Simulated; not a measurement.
Reactions of `[SiH3][CH2][AlH][Br]`.

Calculated with an electronic-structure code (gas phase, PBE0-D4/def2-TZVP geometries, no zero-point term in ΔE). CBS: MP2 limit from def2 TZ/QZ plus the TZ coupled-cluster correction, frozen cores. Elements past krypton have def2 core potentials. For Br, I outer-core shells are correlated without core-valence functions, which leaves a few kJ/mol of doubt a bond. Scalar relativity is left out up to krypton. Each species was taken in one conformer, which may not be the lowest.

**Question.** Order these by ΔE at CCSD(T)/CBS, lowest first. (Estimate.)
A. `[SiH3][CH2][AlH][Br]` + `O[Si](O)(F)O[SiH3]` → `O[Si](F)(O[SiH3])O[SiH3]` + `[CH3][AlH][Br]`
B. `[SiH3][CH2][AlH][Br]` + `CC(N)O` → `CC(O)N[SiH3]` + `[CH3][AlH][Br]`
C. `[SiH3][CH2][AlH][Br]` + `ClCI` → `[SiH3][CH2][AlH][Cl]` + `BrCI`

**Answer.** A (-0.97 eV), B (-0.35 eV), C (-0.08 eV).

Largest T1 diagnostic: 0.011, for `O[Si](F)(O[SiH3])O[SiH3]`.

Wall times of runs on species here: PBE0-D4/def2-TZVP vibrational analysis (6 runs), 19 s to 5.2 min each. They ran on 2 to 4 threads of various AMD EPYC, Arm Neoverse and Intel Xeon processors (where recorded). Some shared hosts; development build.
